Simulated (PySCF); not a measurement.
## Dipole moment and polarisability of `OB(O)[Si@H]1CC[SiH2]O1`

Species: C2H9BO3Si2.
Geometry (PBE0-D3(BJ)/def2-SVP, Å), atoms numbered from 1 in this order:
```
atom  x, y, z in Å
O1     2.176    1.496    1.088
B2     2.186    0.377    0.314
O3     3.248   -0.465    0.344
Si4    0.507    0.095   -0.783
C5    -0.624   -1.369   -0.331
C6    -1.489   -0.919    0.866
Si7   -1.848    0.922    0.611
O8    -0.450    1.390   -0.198
H9     1.348    1.982    0.951
H10    3.933   -0.147    0.947
H11    0.670    0.216   -2.265
H12   -0.063   -2.292   -0.116
H13   -1.262   -1.585   -1.206
H14   -2.394   -1.536    0.986
H15   -0.918   -1.016    1.806
H16   -3.055    1.169   -0.236
H17   -1.982    1.694    1.881
```

Level: CAM-B3LYP/def2-SVPD (PySCF), static field, nuclei fixed, core orbitals frozen in the response. The polarisability tensor in these axes (au):

```
x   105.79  -1.83  -1.23
y    -1.83  91.66   4.59
z    -1.23   4.59  88.73
```

Problem. Diagonalise the tensor; give its mean and Δα, where Δα² is half the sum of the squared differences of the eigenvalues.

Solution. Principal values 85.37, 94.58 and 106.23 au; mean 95.39 au = 14.14 Å³ = 15.73 × 10⁻⁴⁰ C²·m²/J; Δα = 18.10 au (19 % of the mean).

Problem. What is the dipole moment, and where does it point?

Solution. (-0.62, -0.97, 0.70) D, 1.35 D in size, pointing from the negative to the positive side. Measured along this direction, the outermost atoms are H11 and H9 at the negative end and H14 at the positive end.

Problem. Directions of the eigenvectors, and the extent of the frame along each?

Solution. Largest value along (0.98, -0.16, -0.11), where the nuclei span 6.93 Å; middle along (0.19, 0.79, 0.58), 4.58 Å; least along (0.00, -0.59, 0.81), 4.02 Å. The response follows the extents in order.

Problem. Estimate the molar refractivity from the static electronic polarisability.

Solution. Lorentz–Lorenz: R = (4π/3)N_A α = 2.5225 cm³/(mol·Å³) × 14.14 Å³ = 35.7 cm³/mol, in the limit of long wavelengths.

Problem. Find the Langevin capture rate constant for NO+ (29.998 u) meeting this molecule (148.018 u), k = 2.342 × 10⁻⁹ cm³/s × √(α in Å³ / reduced mass in u).

Solution. The reduced mass is 24.94 u, so k = 1.76 × 10⁻⁹ cm³/s. The formula leaves out the permanent dipole, which adds to the capture rate.

Problem. How large is μ²/3kT at 298 K beside α?

Solution. In Gaussian units μ²/3kT = 14.81 Å³ against 14.14 Å³, a ratio of 1.05; the Debye molar polarisation (4π/3)N_A(α + μ²/3kT) is 73.0 cm³/mol, leaving out the vibrational part.

Problem. What would n − 1 = 2πNα be for an ideal gas of these molecules at 273.15 K and 1 atm, electronic part alone?

Solution. N = p/kT = 2.6868 × 10¹⁹ cm⁻³, so n − 1 = 2π × N × 14.14 × 10⁻²⁴ cm³ = 2386 × 10⁻⁶ at long wavelengths.

One conformer (not necessarily the lowest) at the PBE0-D3(BJ)/def2-SVP geometry, without solvent, vibrations or thermal averaging.

The run behind these numbers computed excited states and ΔSCF ions as well. The run took 5.7 min wall (with the writing of density and orbital grids) on Arm Neoverse V2, one thread (shared host), and the process peaked at 1.4 GiB of memory.
